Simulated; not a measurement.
Values are calculated unless marked as measured or tabulated.
All-electron atom: Ac LXXXII in [He] 2s2 2p4.

Code: a radial shooting solver on a logarithmic mesh with Libxc functionals. Model: Dirac Kohn-Sham, BLYP, spin-unpolarised, spherical densities, finite nucleus; open shells fill j = l - 1/2 first; Fermi nuclear charge, rms radius 5.6697 fm.

Energy parts (hartree):
total: -15076.7346
kinetic: 19515.9294
electron-nucleus: -35169.8318
Hartree: 726.3678
exchange-correlation: -149.1999

Orbitals (lengths in bohr, moments of r in powers of bohr; r(max) is where P^2 peaks):
| orbital | occ. | eigenvalue (hartree) | r(max) | <r^4> | <r^2> | small-component weight |
|---|---|---|---|---|---|---|
| 1s1/2 | 2 | -4262.536 | 0.008610 | 2.315e-07 | 0.0002864 | 1.18e-01 |
| 2s1/2 | 2 | -1032.019 | 0.05040 | 0.00002902 | 0.004065 | 2.88e-02 |
| 2p1/2 | 2 | -1013.951 | 0.03611 | 0.00001638 | 0.002792 | 2.87e-02 |
| 2p3/2 | 2 | -887.7808 | 0.04437 | 0.00002862 | 0.003855 | 2.49e-02 |
| 3s1/2 | 0 | -432.6263 | 0.1347 | 0.0007822 | 0.02295 | 1.16e-02 |
| 3p1/2 | 0 | -426.2662 | 0.1234 | 0.0006242 | 0.02003 | 1.16e-02 |
| 3p3/2 | 0 | -390.9867 | 0.1379 | 0.0009078 | 0.02443 | 1.04e-02 |

The highest occupied level is 2p3/2 at -24158 eV. The electron density at the nucleus is 4.661e+06 e/bohr^3. For comparison, the ionisation energy in NIST's Atomic Spectra Database is 24340 eV (theoretical). In exact Kohn-Sham theory the highest level is minus the ionisation energy, but local and semilocal functionals leave it too shallow, through self-interaction and a potential that decays too fast; potentials with the right tail come closer.

Beside tabulated values, note that spin-unpolarised runs miss the spin-polarisation part of the exchange energy of open shells.

Run time: the calculation behind this took 0.05 s of wall time on one thread (processor not recorded).
